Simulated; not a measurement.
The numbers below are computed, except where a source is named.
Er4+, 64 electrons, occupied as [Xe] 4f10 (the NIST ground configuration). Level of theory: scalar-relativistic Kohn-Sham, RPBE, spin-polarised, spherical densities, point nucleus; open shells are filled with parallel spins first (spin-orbit coupling, left out, can overturn this in heavy ions) (a radial shooting solver on a logarithmic mesh with Libxc functionals).

Normalised radial functions P(r) = r R(r), r in bohr:

```
   r/bohr * 4d down (the largest magnitude, 1.44, reaches the edge; | marks zero)
 0.001136                             *
 0.001749                             *
 0.002673                             *
 0.004117                             *
 0.006342                             *
 0.009768                             *
  0.01505                             *
  0.02299                             |*
  0.03541                             |  *
  0.05455                             |     *
  0.08403                             |           *
   0.1294                             |               *
   0.1994                             |        *
   0.3046                  *          |
   0.4692  *                          |
   0.7228        *                    |
    1.113                      *      |
    1.715                            *|
    2.621                             *
    4.036                             *
    6.218                             *
```

4d down: eigenvalue -218.31 eV, 1 radial node at r = 0.245 bohr, <r> = 0.580 bohr, 90 % of the charge inside 0.871 bohr.

The calculation behind this took 0.33 s of wall time on one thread (processor not recorded).
